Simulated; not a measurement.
Consider the redistribution: `[CH3][Al]([CH3])[OH]` + `NB(N)O[SiH3]` → `[CH3][Al]([NH2])[OH]` + `CB(N)O[SiH3]`.

Computed with an electronic-structure code on PBE0-D4/def2-TZVP structures; ΔE is electronic, products minus reactants. CBS: MP2 limit from def2 TZ/QZ plus the TZ coupled-cluster correction, frozen cores. DFT in def2-TZVPP. B3LYP here is the variant with VWN-RPA as its local correlation; programs differ in this. HSE06 is defined as in plane-wave codes. One conformer a species, not always the lowest.

`[CH3][Al]([CH3])[OH]`:

Cartesian coordinates in Å:
```
C 0.528 1.008 -1.460
Al -0.407 0.081 -0.028
C 0.475 -1.023 1.320
O -2.102 0.266 -0.007
H 1.180 0.329 -2.018
H 1.175 1.797 -1.061
H -0.165 1.471 -2.166
H 0.520 -2.068 0.991
H -0.048 -1.017 2.280
H 1.506 -0.704 1.497
H -2.661 -0.140 0.653
```

`NB(N)O[SiH3]`:

```xyz
12

N     0.363    1.393    0.623
B     0.542   -0.012    0.561
N     1.540   -0.681    1.305
O    -0.267   -0.793   -0.250
Si   -1.370   -0.524   -1.419
H    -0.388    1.864    0.152
H     0.909    1.993    1.213
H     1.662   -1.674    1.233
H     2.172   -0.229    1.938
H    -1.998    0.822   -1.276
H    -2.429   -1.558   -1.317
H    -0.736   -0.601   -2.761
```

`[CH3][Al]([NH2])[OH]`:

Cartesian coordinates in Å:
```
C 1.305 -0.829 0.590
Al -0.050 0.357 -0.134
N -1.731 -0.162 -0.337
O 0.418 1.929 -0.581
H 1.805 -0.373 1.449
H 2.081 -1.035 -0.152
H 0.891 -1.787 0.913
H -2.068 -1.078 -0.090
H -2.485 0.392 -0.708
H -0.167 2.586 -0.952
```

`CB(N)O[SiH3]`:

Cartesian coordinates in Å:
```
C 1.281 -0.752 -0.233
B 0.318 0.467 -0.503
N 0.651 1.495 -1.395
O -0.903 0.571 0.136
Si -1.673 -0.376 1.228
H 0.786 -1.699 -0.474
H 2.210 -0.710 -0.805
H 1.548 -0.808 0.828
H 0.038 2.273 -1.567
H 1.511 1.517 -1.911
H -0.876 -0.510 2.478
H -2.970 0.270 1.540
H -1.920 -1.737 0.678
```

| level | ΔE (kJ/mol) | difference from CCSD(T)/CBS |
| --- | --- | --- |
| LDA (SPW92) | -7.6 | 9.7 |
| PBE-D4 | -11.7 | 5.6 |
| revPBE-D4 | -13.1 | 4.2 |
| BLYP-D4 | -15.4 | 1.9 |
| r2SCAN-D4 | -14.3 | 3.0 |
| B97M-V | -15.2 | 2.1 |
| PBE0-D4 | -11.1 | 6.2 |
| B3LYP-D4 | -14.4 | 2.9 |
| r2SCANh-D4 | -13.8 | 3.5 |
| r2SCAN0-D4 | -13.0 | 4.3 |
| HSE06-D4 | -10.9 | 6.4 |
| BHLYP-D4 | -14.0 | 3.3 |
| CAM-B3LYP-D4 | -13.9 | 3.4 |
| ωB97M-V | -13.4 | 3.9 |
| B2PLYP | -15.3 | 2.0 |
| PBE-QIDH | -13.1 | 4.2 |
| PBE | -10.7 | 6.6 |
| revPBE | -11.3 | 6.0 |
| BLYP | -13.4 | 3.9 |
| r2SCAN | -14.0 | 3.3 |
| PBE0 | -10.2 | 7.1 |
| B3LYP | -12.8 | 4.5 |
| r2SCAN0 | -12.7 | 4.6 |
| HSE06 | -10.1 | 7.2 |
| BHLYP | -12.8 | 4.5 |
| CAM-B3LYP | -13.0 | 4.3 |
| LC-ωPBE | -11.8 | 5.5 |
| RPA@PBE/def2-TZVPP | -18.8 | -1.5 |
| CCSD/def2-SVP | -13.7 | 3.6 |
| CCSD(T)/def2-SVP | -14.2 | 3.1 |
| HF/def2-TZVPP | -13.2 | 4.1 |
| MP2/def2-TZVPP | -18.1 | -0.8 |
| SCS-MP2/def2-TZVPP | -18.9 | -1.6 |
| CCSD/def2-TZVPP | -17.2 | 0.1 |
| HF/def2-QZVPP | -13.6 | 3.7 |
| MP2/def2-QZVPP | -18.2 | -0.9 |
| SCS-MP2/def2-QZVPP | -18.9 | -1.6 |
| HF/CBS(def2) | -13.7 | 3.6 |
| MP2/CBS(def2) | -18.0 | -0.7 |
| CCSD/CBS(def2) | -17.1 | 0.2 |
| CCSD(T)/CBS | -17.3 | 0 |

Largest T1 diagnostic among the species: 0.011.

Leaving LDA and LC-ωPBE aside and taking each functional with its dispersion term where it has one, the values spread over 4.5 kJ/mol, from BLYP-D4 to HSE06-D4. LDA lies +3.1 kJ/mol from PBE without D4. At CCSD(T), def2-SVP lies +3.1 kJ/mol from the extrapolated value and def2-TZVPP −0.1 kJ/mol. In def2-TZVPP, CCSD(T) changes the Hartree–Fock value by −4.2 kJ/mol (the triples alone add −0.2 kJ/mol) and MP2 changes it by −4.9 kJ/mol.

CCSD(T)/CBS has its own doubt, a few kJ/mol and more with outer-core shells, so smaller differences from it don't rank the levels.

Wall times of runs on species here (10 to 13 atoms): revPBE-D4/def2-TZVPP single point (4 runs), 2 to 4.5 s each; PBE0-D4/def2-TZVPP single point (4 runs), 2.8 to 6.5 s each; r2SCANh-D4/def2-TZVPP single point (4 runs), 4.1 to 11 s each; r2SCAN0-D4/def2-TZVPP single point (4 runs), 3.9 to 11 s each; MP2/def2-QZVPP single point (4 runs), 17 to 44 s each; CCSD(T)/def2-TZVPP single point (4 runs), 60 s to 3.5 min each. They ran on 2 to 4 threads of Arm Neoverse V1 (where recorded). Some hosts were shared, so the times are rough. The program was a development build.
